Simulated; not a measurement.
Two isomers of CH3ClF2Si: A = `FC(F)([SiH3])Cl`, B = `FC[SiH](F)Cl`.

Computed with an electronic-structure code on PBE0-D4/def2-TZVP structures; ΔE is electronic, products minus reactants. CBS: MP2 limit from def2 TZ/QZ plus the TZ coupled-cluster correction, frozen cores. DFT in def2-TZVPP. B3LYP here is the variant with VWN-RPA as its local correlation; programs differ in this. One conformer a species, not always the lowest.

A:

Z-matrix (Å, degrees):
```
C
F 1 1.347
Si 1 1.926 2 112.0
F 1 1.347 2 106.7 3 122.9
Cl 1 1.784 2 108.0 3 -121.2
H 3 1.479 1 107.1 2 179.9
H 3 1.482 1 107.5 2 60.0
H 3 1.479 1 107.1 2 -60.0
```

B:

```xyz
8

F    -1.340   -0.473   -1.394
C    -0.854    0.346   -0.383
Si    0.764   -0.341    0.274
F     0.498   -1.728    1.000
Cl    1.465    0.993    1.649
H    -1.604    0.407    0.413
H    -0.709    1.354   -0.787
H     1.781   -0.557   -0.772
```

(1) Which isomer does CCSD(T)/CBS put lower? Give the gap. (An estimate is asked.)

(2) Give E(B) − E(A) in kcal/mol with B3LYP-D4, PBE0-D4, MP2/def2-TZVPP, PBE-D4, HF/def2-TZVPP, B3LYP, CCSD/def2-TZVPP. (Estimate.)

Largest T1 diagnostic: 0.012.

## Answers

(1) The program gave: B, by 84.0 kcal/mol.

(2) The program gave: B3LYP-D4 -81.1, PBE0-D4 -79.8, MP2/def2-TZVPP -85.5, PBE-D4 -76.1, HF/def2-TZVPP -86.9, B3LYP -81.4, CCSD/def2-TZVPP -83.8. None reverses the order clearly.

In def2-TZVPP, CCSD(T) changes the Hartree–Fock value by +4.6 kcal/mol (the triples alone add +1.5 kcal/mol) and MP2 changes it by +1.4 kcal/mol. From PBE to PBE0 (25 % exact exchange), in def2-TZVPP and without D4, E(B) − E(A) moves by −3.7 kcal/mol.

Wall times of runs on species here (8 atoms): PBE-D4/def2-TZVPP single point (2 runs), 1.9 s each; PBE0-D4/def2-TZVPP single point (2 runs), 2.4 to 2.5 s each; B3LYP-D4/def2-TZVPP single point (2 runs), 3.5 to 4 s each; PBE0-D4/def2-TZVP relaxation (2 runs), 20 to 21 s each; CCSD(T)/def2-TZVPP single point (2 runs), 90 to 96 s each. They ran on 4 threads of Arm Neoverse V1. The hosts were shared, and the program was a development build.
